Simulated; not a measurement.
**Nudged elastic band run: Cl₃F₂H₃O₂W**

Input file:

```yaml
crystal:
  periodic: [false, false, false]
  atoms:
    - { symbol: W, position_ang: [0.006382, -0.310613, -0.376737] }
    - { symbol: Cl, position_ang: [0.373028, -0.079958, 2.036913] }
    - { symbol: Cl, position_ang: [2.261261, -0.64325, -0.817166] }
    - { symbol: O, position_ang: [0.269766, 1.468664, -0.345975] }
    - { symbol: H, position_ang: [0.510433, 2.212721, 0.210446] }
    - { symbol: F, position_ang: [-1.80705, -0.069683, -0.073436] }
    - { symbol: O, position_ang: [-0.147818, -2.059988, 0.103678] }
    - { symbol: H, position_ang: [-0.074889, -2.646234, 0.844974] }
    - { symbol: Cl, position_ang: [-0.512105, -0.548117, -2.596376] }
    - { symbol: F, position_ang: [0.963696, 2.988245, 1.768106] }
    - { symbol: H, position_ang: [0.898994, 2.245114, 2.291772] }
basis:
  gaussian: { orbitals: def2-SVP }
hamiltonian:
  xc: hf
neb:
  order_check: false
  images: 5
  f_tol: 0.05
  max_iterations: 60
  final_atoms:
    - { symbol: W, position_ang: [0.04898557, 0.21255216, -0.57980197] }
    - { symbol: Cl, position_ang: [0.70160933, -0.66355729, 3.72746006] }
    - { symbol: Cl, position_ang: [2.31441528, -0.16602014, -0.96664856] }
    - { symbol: O, position_ang: [0.21541066, 1.86949956, -1.32875507] }
    - { symbol: H, position_ang: [0.46264989, 2.76095494, -1.12425831] }
    - { symbol: F, position_ang: [-1.74837371, 0.53448343, -0.25847773] }
    - { symbol: O, position_ang: [0.00715625, -1.22335294, 0.52711584] }
    - { symbol: H, position_ang: [0.1674952, -1.48522318, 1.42981216] }
    - { symbol: Cl, position_ang: [-0.55124933, -0.88564634, -2.4949725] }
    - { symbol: F, position_ang: [0.43001125, 1.16100649, 1.02814556] }
    - { symbol: H, position_ang: [0.69358761, 0.44220432, 3.08657951] }
  initial_path:
    images:
      - { positions_ang: [[0.006382, -0.310613, -0.376737], [0.373028, -0.079958, 2.036913], [2.261261, -0.64325, -0.817166], [0.269766, 1.468664, -0.345975], [0.510433, 2.212721, 0.210446], [-1.80705, -0.069683, -0.073436], [-0.147818, -2.059988, 0.103678], [-0.074889, -2.646234, 0.844974], [-0.512105, -0.548117, -2.596376], [0.963696, 2.988245, 1.768106], [0.898994, 2.245114, 2.291772]] }
      - { positions_ang: [[-0.0020862, -0.20412453, -0.24759412], [0.26663915, -0.03529708, 2.27439187], [2.29647407, -0.46764732, -0.56169013], [0.20711363, 1.62774956, -0.23863081], [0.15603058, 2.24316694, -0.10080581], [-1.82665554, -0.01117613, -0.0295433], [-0.1384967, -2.01606395, 0.08422725], [0.03899978, -2.52096621, 0.86778546], [-0.36893555, -0.37559458, -2.52362991], [1.13779774, 2.46404122, 1.38729288], [0.97481706, 1.85281307, 2.13439562]] }
      - { positions_ang: [[-0.01055441, -0.09763606, -0.11845123], [0.16025029, 0.00936384, 2.51187074], [2.33168714, -0.29204464, -0.30621426], [0.14446126, 1.78683513, -0.13128663], [-0.19837185, 2.27361289, -0.41205762], [-1.84626108, 0.04733073, 0.0143494], [-0.12917541, -1.9721399, 0.0647765], [0.15288855, -2.39569842, 0.89059691], [-0.2257661, -0.20307216, -2.45088382], [1.31189949, 1.93983743, 1.00647976], [1.05064011, 1.46051215, 1.97701925]] }
      - { positions_ang: [[-0.01902261, 0.00885242, 0.01069165], [0.05386144, 0.05402477, 2.7493496], [2.3669002, -0.11644196, -0.05073839], [0.08180889, 1.94592069, -0.02394244], [-0.55277427, 2.30405883, -0.72330942], [-1.86586663, 0.1058376, 0.0582421], [-0.11985411, -1.92821585, 0.04532574], [0.26677733, -2.27043062, 0.91340837], [-0.08259665, -0.03054974, -2.37813773], [1.48600123, 1.41563365, 0.62566664], [1.12646317, 1.06821122, 1.81964287]] }
      - { positions_ang: [[0.00364678, 0.07675233, -0.18613956], [0.2697774, -0.18516925, 3.07538642], [2.34940523, -0.13296802, -0.35604178], [0.12634282, 1.92044698, -0.45887999], [-0.21429955, 2.45635753, -0.85695905], [-1.82670232, 0.24871954, -0.04733118], [-0.07751733, -1.69326155, 0.20592244], [0.23368329, -2.00869481, 1.08554297], [-0.23881421, -0.31558194, -2.41708265], [1.13400457, 1.33075793, 0.75982628], [0.98217132, 0.85954226, 2.24195508]] }
      - { positions_ang: [[0.02631618, 0.14465224, -0.38297076], [0.48569337, -0.42436327, 3.40142324], [2.33191026, -0.14949408, -0.66134517], [0.17087674, 1.89497327, -0.89381753], [0.12417517, 2.60865623, -0.99060868], [-1.78753801, 0.39160149, -0.15290445], [-0.03518054, -1.45830724, 0.36651914], [0.20058924, -1.746959, 1.25767757], [-0.39503177, -0.60061414, -2.45602758], [0.78200791, 1.24588221, 0.89398592], [0.83787946, 0.65087329, 2.6642673]] }
      - { positions_ang: [[0.04898557, 0.21255216, -0.57980197], [0.70160933, -0.66355729, 3.72746006], [2.31441528, -0.16602014, -0.96664856], [0.21541066, 1.86949956, -1.32875507], [0.46264989, 2.76095494, -1.12425831], [-1.74837371, 0.53448343, -0.25847773], [0.00715625, -1.22335294, 0.52711584], [0.1674952, -1.48522318, 1.42981216], [-0.55124933, -0.88564634, -2.4949725], [0.43001125, 1.16100649, 1.02814556], [0.69358761, 0.44220432, 3.08657951]] }
```

Launched with:

```bash
$ dft run input.yaml --threads 4 --pin off --max-ram 5120MiB --backend cpu --events-out ev --progress --plain --runs-dir out
```

Output, in part (warnings, iteration lines, the closing report on the highest movable image, with atoms numbered from 0):

```
NEB end point (image 0): max|allowed force component| = 2.008e-2 eV/Å (the criterion of neb.relax_end_points is 1.000e-2)
NEB end point (image 6): max|allowed force component| = 2.734e-2 eV/Å (the criterion of neb.relax_end_points is 1.000e-2)
NEB iter   1: max|band force component| = 6.418e1 eV/Å  barrier→ = 12.0821 eV  barrier← = 12.3170 eV  Δτ_max = 0.2000 Å  (483 SCF iters)
NEB iter   2: max|band force component| = 1.231e1 eV/Å  barrier→ = 5.8968 eV  barrier← = 6.1317 eV  Δτ_max = 0.2000 Å  (248 SCF iters)
NEB iter   3: max|band force component| = 4.807e0 eV/Å  barrier→ = 3.4197 eV  barrier← = 3.6546 eV  Δτ_max = 0.1929 Å  (240 SCF iters)
NEB iter   4: max|band force component| = 2.253e0 eV/Å  barrier→ = 2.6763 eV  barrier← = 2.9112 eV  Δτ_max = 0.1979 Å  (238 SCF iters)
NEB iter   5: max|band force component| = 2.688e0 eV/Å  barrier→ = 2.4453 eV  barrier← = 2.6802 eV  Δτ_max = 0.1004 Å  (226 SCF iters)
NEB iter   6: max|band force component| = 9.213e-1 eV/Å  barrier→ = 2.3827 eV  barrier← = 2.6176 eV  Δτ_max = 0.1994 Å  (223 SCF iters)
NEB iter   7: max|band force component| = 1.143e0 eV/Å  barrier→ = 2.2926 eV  barrier← = 2.5275 eV  Δτ_max = 0.1016 Å  (243 SCF iters)
NEB iter   8: max|band force component| = 6.817e-1 eV/Å  barrier→ = 2.2362 eV  barrier← = 2.4711 eV  Δτ_max = 0.1014 Å  (228 SCF iters)
NEB iter   9: max|band force component| = 8.227e-1 eV/Å  barrier→ = 2.1357 eV  barrier← = 2.3706 eV  Δτ_max = 0.0503 Å  (227 SCF iters)
NEB iter  10: max|band force component| = 7.554e-1 eV/Å  barrier→ = 2.0833 eV  barrier← = 2.3182 eV  Δτ_max = 0.0503 Å  (225 SCF iters)
NEB iter  11: max|band force component| = 9.179e-1 eV/Å  barrier→ = 2.0197 eV  barrier← = 2.2547 eV  Δτ_max = 0.0251 Å  (227 SCF iters)
NEB iter  12: max|band force component| = 5.456e-1 eV/Å  barrier→ = 1.9972 eV  barrier← = 2.2321 eV  Δτ_max = 0.0504 Å  (231 SCF iters)
NEB iter  13: max|band force component| = 5.360e-1 eV/Å  barrier→ = 1.9691 eV  barrier← = 2.2040 eV  CI = image 3  Δτ_max = 0.1006 Å  (226 SCF iters)
NEB iter  14: max|band force component| = 8.050e-1 eV/Å  barrier→ = 2.0393 eV  barrier← = 2.2742 eV  CI = image 3  Δτ_max = 0.1019 Å  (227 SCF iters)
NEB iter  15: max|band force component| = 7.823e-1 eV/Å  barrier→ = 2.0650 eV  barrier← = 2.2999 eV  CI = image 3  Δτ_max = 0.1005 Å  (225 SCF iters)
NEB iter  16: max|band force component| = 3.668e-1 eV/Å  barrier→ = 2.0877 eV  barrier← = 2.3226 eV  CI = image 3  Δτ_max = 0.2000 Å  (227 SCF iters)
NEB iter  17: max|band force component| = 5.197e-1 eV/Å  barrier→ = 2.0346 eV  barrier← = 2.2695 eV  CI = image 3  Δτ_max = 0.1011 Å  (231 SCF iters)
NEB iter  18: max|band force component| = 3.949e-1 eV/Å  barrier→ = 1.9916 eV  barrier← = 2.2265 eV  CI = image 3  Δτ_max = 0.1006 Å  (222 SCF iters)
NEB iter  19: max|band force component| = 3.975e-1 eV/Å  barrier→ = 1.9377 eV  barrier← = 2.1726 eV  CI = image 3  Δτ_max = 0.1001 Å  (223 SCF iters)
NEB iter  20: max|band force component| = 3.599e-1 eV/Å  barrier→ = 1.8864 eV  barrier← = 2.1213 eV  CI = image 3  Δτ_max = 0.1002 Å  (221 SCF iters)
NEB iter  21: max|band force component| = 3.168e-1 eV/Å  barrier→ = 1.8399 eV  barrier← = 2.0748 eV  CI = image 3  Δτ_max = 0.1016 Å  (220 SCF iters)
NEB iter  22: max|band force component| = 4.360e-1 eV/Å  barrier→ = 1.7983 eV  barrier← = 2.0333 eV  CI = image 3  Δτ_max = 0.0510 Å  (225 SCF iters)
NEB iter  23: max|band force component| = 2.827e-1 eV/Å  barrier→ = 1.7780 eV  barrier← = 2.0129 eV  CI = image 3  Δτ_max = 0.1003 Å  (224 SCF iters)
NEB iter  24: max|band force component| = 2.607e-1 eV/Å  barrier→ = 1.7399 eV  barrier← = 1.9748 eV  CI = image 3  Δτ_max = 0.1014 Å  (222 SCF iters)
NEB iter  25: max|band force component| = 2.547e-1 eV/Å  barrier→ = 1.7029 eV  barrier← = 1.9378 eV  CI = image 3  Δτ_max = 0.1002 Å  (219 SCF iters)
NEB iter  26: max|band force component| = 2.242e-1 eV/Å  barrier→ = 1.6690 eV  barrier← = 1.9039 eV  CI = image 3  Δτ_max = 0.1001 Å  (224 SCF iters)
NEB iter  27: max|band force component| = 2.061e-1 eV/Å  barrier→ = 1.6357 eV  barrier← = 1.8707 eV  CI = image 3  Δτ_max = 0.1001 Å  (225 SCF iters)
NEB iter  28: max|band force component| = 1.867e-1 eV/Å  barrier→ = 1.6066 eV  barrier← = 1.8416 eV  CI = image 3  Δτ_max = 0.1001 Å  (224 SCF iters)
NEB iter  29: max|band force component| = 1.742e-1 eV/Å  barrier→ = 1.5785 eV  barrier← = 1.8134 eV  CI = image 3  Δτ_max = 0.1001 Å  (223 SCF iters)
NEB iter  30: max|band force component| = 1.434e-1 eV/Å  barrier→ = 1.5548 eV  barrier← = 1.7898 eV  CI = image 3  Δτ_max = 0.1002 Å  (222 SCF iters)
NEB iter  31: max|band force component| = 1.588e-1 eV/Å  barrier→ = 1.5326 eV  barrier← = 1.7675 eV  CI = image 3  Δτ_max = 0.1001 Å  (222 SCF iters)
NEB iter  32: max|band force component| = 1.301e-1 eV/Å  barrier→ = 1.5147 eV  barrier← = 1.7496 eV  CI = image 3  Δτ_max = 0.1001 Å  (223 SCF iters)
NEB iter  33: max|band force component| = 1.402e-1 eV/Å  barrier→ = 1.4984 eV  barrier← = 1.7334 eV  CI = image 3  Δτ_max = 0.1000 Å  (224 SCF iters)
NEB iter  34: max|band force component| = 1.166e-1 eV/Å  barrier→ = 1.4846 eV  barrier← = 1.7195 eV  CI = image 3  Δτ_max = 0.0999 Å  (224 SCF iters)
NEB iter  35: max|band force component| = 1.577e-1 eV/Å  barrier→ = 1.4721 eV  barrier← = 1.7070 eV  CI = image 3  Δτ_max = 0.0507 Å  (219 SCF iters)
NEB iter  36: max|band force component| = 1.027e-1 eV/Å  barrier→ = 1.4645 eV  barrier← = 1.6994 eV  CI = image 3  Δτ_max = 0.0999 Å  (226 SCF iters)
NEB iter  37: max|band force component| = 1.366e-1 eV/Å  barrier→ = 1.4504 eV  barrier← = 1.6853 eV  CI = image 3  Δτ_max = 0.1000 Å  (223 SCF iters)
NEB iter  38: max|band force component| = 1.245e-1 eV/Å  barrier→ = 1.4355 eV  barrier← = 1.6704 eV  CI = image 3  Δτ_max = 0.0998 Å  (225 SCF iters)
NEB iter  39: max|band force component| = 8.929e-2 eV/Å  barrier→ = 1.4228 eV  barrier← = 1.6577 eV  CI = image 3  Δτ_max = 0.0998 Å  (223 SCF iters)
NEB iter  40: max|band force component| = 7.583e-2 eV/Å  barrier→ = 1.4139 eV  barrier← = 1.6489 eV  CI = image 3  Δτ_max = 0.0995 Å  (221 SCF iters)
NEB iter  41: max|band force component| = 6.137e-2 eV/Å  barrier→ = 1.4108 eV  barrier← = 1.6457 eV  CI = image 3  Δτ_max = 0.0751 Å  (223 SCF iters)
NEB iter  42: max|band force component| = 1.071e-1 eV/Å  barrier→ = 1.4102 eV  barrier← = 1.6451 eV  CI = image 3  Δτ_max = 0.0377 Å  (224 SCF iters)
NEB iter  43: max|band force component| = 4.919e-2 eV/Å  barrier→ = 1.4101 eV  barrier← = 1.6450 eV  CI = image 3  Δτ_max = 0.0000 Å  (589 SCF iters)
Total energy: -48834.39468647 eV, -1794.6309035861 hartree
Atom 0 at     0.150188     0.038200    -0.381636 Å, force    -0.013750    -0.003343    -0.013217 eV/Å
Atom 1 at    -0.283194     0.793129     2.633008 Å, force     0.006378     0.001693     0.003507 eV/Å
Atom 2 at     2.106473    -0.019467    -1.621279 Å, force     0.004452    -0.001417    -0.000811 eV/Å
Atom 3 at    -0.082047     1.827169    -0.363711 Å, force    -0.013301     0.018019    -0.019913 eV/Å
Atom 4 at    -0.319055     2.448415     0.319973 Å, force     0.003226    -0.005145     0.016903 eV/Å
Atom 5 at    -1.659636    -0.120405    -0.008958 Å, force     0.005770     0.001076    -0.002831 eV/Å
Atom 6 at     0.395471    -1.490190     0.545238 Å, force    -0.002417    -0.023227    -0.006907 eV/Å
Atom 7 at     0.278548    -1.717503     1.464250 Å, force     0.000845     0.009378     0.008952 eV/Å
Atom 8 at    -0.698209    -0.640502    -2.416945 Å, force     0.000294    -0.001524    -0.001058 eV/Å
Atom 9 at     1.721412     0.644421     1.001139 Å, force     0.013892    -0.000029     0.016098 eV/Å
Atom 10 at     1.131747     0.793632     1.875121 Å, force    -0.005389     0.004520    -0.000723 eV/Å
Dipole moment:     0.154629     0.008703    -0.069325 e Å
```

The forces met the threshold. Neighbouring images differ by up to 1.4 eV, so the band resolves the path poorly. A vibrational analysis at the climbing image gives one clearly imaginary mode, 468i cm⁻¹: a first-order saddle point. The orbitals stay closed-shell, which can raise the energy where a bond breaks towards radicals; this wasn't checked here.

Final band (atoms are numbered from 1 in the order of the input):

```csv
image,path coordinate (Å),energy (kcal/mol),W1–Cl2 (Å),F10–H11 (Å),W1–F10 (Å)
0,0.00,0.0,2.45,0.91,4.05
1,1.81,4.1,2.45,0.91,3.87
2,3.63,12.2,2.50,0.91,3.69
3,5.44,32.5,3.14,1.06,2.18
4,7.07,1.0,4.16,1.91,1.90
5,8.71,-3.7,4.34,2.11,1.90
6,10.35,-5.4,4.44,2.20,1.91
```

Time of the run: 9 min on 4 threads of Arm Neoverse V2, on a shared host, peak memory 0.54 GiB.
